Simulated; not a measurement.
Values are calculated unless marked as measured or tabulated.
Q: All-electron atom: Lr48+ in [Kr] 4d10 4f9 (the NIST ground configuration). Level of theory: scalar-relativistic Kohn-Sham, PBE, spin-polarised, spherical densities, point nucleus; open shells are filled with parallel spins first (spin-orbit coupling, left out, can overturn this in heavy ions) (a radial shooting solver on a logarithmic mesh with Libxc functionals). Some entries of the table are withheld. Estimate them.

| orbital | occ. | eigenvalue (eV) | <r> (bohr) | <1/r> (bohr^-1) |
|---|---|---|---|---|
| 1s down | 1 | -156448.7 | 0.01138 | 154.8 |
| 1s up | 1 | -156448.7 | 0.01138 | 154.8 |
| 2s up | 1 | -32280.68 | 0.04774 | 36.48 |
| 2s down | 1 | -32280.37 | 0.04774 | 36.48 |
| 2p up | 3 | -25907.62 | 0.04632 | 28.00 |
| 2p down | 3 | -25907.29 | 0.04632 | 28.00 |
| 3s up | 1 | -9931.846 | 0.1234 | 13.27 |
| 3s down | 1 | -9923.477 | 0.1234 | 13.28 |
| 3p up | 3 | -8203.911 | 0.1305 | 10.95 |
| 3p down | 3 | -8194.482 | 0.1305 | 10.96 |
| 3d up | 5 | -6991.980 | 0.1194 | 9.997 |
| 3d down | 5 | -6984.576 | 0.1193 | 10.01 |
| 4s up | 1 | -4051.546 | 0.2582 | 5.992 |
| 4s down | 1 | -4039.169 | 0.2584 | 5.982 |
| 4p up | 3 | -3465.673 | 0.2803 | 5.118 |
| 4p down | 3 | -3454.576 | 0.2806 | 5.109 |
| 4d up | 5 | -2993.603 | 0.2841 | 4.670 |
| 4d down | 5 | -2982.579 | 0.2846 | 4.660 |
| 4f up | 7 | -2554.298 | 0.2649 | (1) |
| 4f down | 2 | -2541.005 | 0.2655 | (2) |

A: 
(1) 4f up <1/r> (bohr^-1): 4.369
(2) 4f down <1/r> (bohr^-1): 4.362

Run time: the calculation behind this took 0.2 s of wall time on one thread (processor not recorded).
